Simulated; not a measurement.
```yaml
crystal:
  periodic: [false, false, false]
  atoms:
    - {symbol: Co, position_ang: [-0.009366, 0.009609, -0.844969]}
    - {symbol: N, position_ang: [0.001593, -0.025074, 1.251671]}
    - {symbol: C, position_ang: [0.023631, -0.030780, 2.447153]}
    - {symbol: O, position_ang: [0.043126, -0.039783, 3.684854]}
    - {symbol: Cl, position_ang: [-0.019955, 0.052211, -3.312684]}
    - {symbol: Cl, position_ang: [2.476275, 0.003252, -0.817502]}
    - {symbol: Cl, position_ang: [-2.495076, 0.013093, -0.795536]}
    - {symbol: Cl, position_ang: [-0.029979, 2.493983, -0.763493]}
    - {symbol: Cl, position_ang: [0.009752, -2.476511, -0.849485]}
basis:
  gaussian: {orbitals: def2-TZVPD, initial_orbitals: start.molden}
total_charge: -3
magnetization: {spin_polarized: true, initial_magnetization: 4}
hamiltonian: {xc: {name: wB97X-V}}
scf: {omitted_lower_state_checks: [starts]}
output: {orbitals: {seedname: orbitals}}
```

The file start.molden holds the orbitals of an earlier run on this structure, at another level or in another basis.

```sh
$ dft run in.yaml --threads 6 --pin off --events-out ev --progress --plain --max-ram 7833MiB
```

Problem. Does this run fit into the memory that it is given?

Solution. No. It has 392 basis functions, and the program plans for 9 GiB where 8 GiB are given.

The wB97X-V/def2-TZVPD single point behind this (9 atoms in its input) lasted 11 s of wall time on 6 threads of Intel Xeon at 2.5 GHz. The host was shared, and the program was a development build.
